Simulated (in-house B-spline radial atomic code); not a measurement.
Orbital energies and mean radii along the 91-electron series, configuration 1s2 2s2 2p6 3s2 3p6 3d10 4s2 4p6 4d10 4f14 5s2 5p6 5d10 5f5/2(5) 6s2 6p6. The effective charge is n√(-2ε), a non-relativistic measure. Computed with a B-spline radial code for spherical atoms: Dirac-Hartree-Fock, jj configuration that fills j = l - 1/2 first, finite nuclei.

For ions that NIST doesn't list, the configuration is carried over from the isoelectronic series.

| ion | Z | energy of 6p1/2 (Eh) | mean radius of 6p1/2 (bohr) | energy of 5d3/2 (Eh) | mean radius of 5d3/2 (bohr) | energy of 5d5/2 (Eh) | mean radius of 5d5/2 (bohr) | effective charge of 6p1/2 |
| --- | --- | --- | --- | --- | --- | --- | --- | --- |
| Md10+ | 101 | -7.4177 | 1.1801 | -13.167 | 0.69725 | -12.235 | 0.71917 | 23.11 |
| No11+ | 102 | -8.3218 | 1.1414 | -14.432 | 0.68129 | -13.442 | 0.7031 | 24.478 |
| Lr12+ | 103 | -9.268 | 1.1052 | -15.746 | 0.66606 | -14.697 | 0.68775 | 25.832 |
| Rf13+ | 104 | -10.256 | 1.0713 | -17.108 | 0.65151 | -15.997 | 0.67308 | 27.175 |
| Db14+ | 105 | -11.287 | 1.0395 | -18.517 | 0.63761 | -17.343 | 0.65905 | 28.507 |
| Sg15+ | 106 | -12.36 | 1.0096 | -19.974 | 0.6243 | -18.734 | 0.64561 | 29.832 |
| Bh16+ | 107 | ? | ? | ? | ? | ? | ? | ? |
| Hs17+ | 108 | -14.635 | 0.95448 | -23.027 | 0.59932 | -21.648 | 0.62038 | 32.461 |
| Mt18+ | 109 | -15.837 | 0.92905 | -24.623 | 0.58758 | -23.171 | 0.60853 | 33.768 |
| Ds19+ | 110 | -17.083 | 0.90487 | -26.265 | 0.5763 | -24.737 | 0.59713 | 35.071 |
| Rg20+ | 111 | -18.374 | 0.88182 | -27.952 | 0.56545 | -26.346 | 0.58618 | 36.372 |
| Cn21+ | 112 | ? | ? | ? | ? | ? | ? | ? |
| Fl23+ | 114 | -22.52 | 0.81858 | -33.289 | 0.53527 | -31.428 | 0.55571 | 40.267 |
| Mc24+ | 115 | -23.996 | 0.79922 | -35.158 | 0.52592 | -33.206 | 0.54627 | 41.566 |
| Lv25+ | 116 | ? | ? | ? | ? | ? | ? | ? |
| Ts26+ | 117 | -27.094 | 0.76268 | -39.033 | 0.50817 | -36.888 | 0.52837 | 44.168 |
| Og27+ | 118 | -28.719 | 0.74541 | -41.038 | 0.49974 | -38.791 | 0.51987 | 45.473 |

Problem. Fill in the row of Bh16+.

Solution. energy of 6p1/2 (Eh): -13.476; mean radius of 6p1/2 (bohr): 0.98127; energy of 5d3/2 (Eh): -21.477; mean radius of 5d3/2 (bohr): 0.61155; energy of 5d5/2 (Eh): -20.169; mean radius of 5d5/2 (bohr): 0.63273; effective charge of 6p1/2: 31.149.

Problem. Fill in the row of Cn21+.

Solution. energy of 6p1/2 (Eh): -19.71; mean radius of 6p1/2 (bohr): 0.85981; energy of 5d3/2 (Eh): -29.686; mean radius of 5d3/2 (bohr): 0.55501; energy of 5d5/2 (Eh): -27.997; mean radius of 5d5/2 (bohr): 0.57564; effective charge of 6p1/2: 37.671.

Problem. Fill in the row of Lv25+.

Solution. energy of 6p1/2 (Eh): -25.52; mean radius of 6p1/2 (bohr): 0.78061; energy of 5d3/2 (Eh): -37.073; mean radius of 5d3/2 (bohr): 0.51689; energy of 5d5/2 (Eh): -35.026; mean radius of 5d5/2 (bohr): 0.53717; effective charge of 6p1/2: 42.866.

Problem. How does the screening of 6p1/2 change?

Solution. Z less the effective charge goes from 77.89 at Z = 101 to 72.53 at Z = 118.

Run times: 17 timed runs behind this took 0.91 to 1.8 s of wall time each (median 1.5 s), on one thread (processor not recorded).
